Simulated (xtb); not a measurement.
rhenium atom (Re), sextet (GFN-xTB shapes and energies of metal compounds can be far from the true ones).

Here is a job for xtb.
```
$ xtb mol.xyz --gfn 2 --uhf 5 --hess --json

# file mol.xyz
1

Re     0.00000000     0.00000000     0.00000000
```

### Question
What does this run give for the total energy?

### Answer

```yaml
total_energy: -3.001641 Ha
```
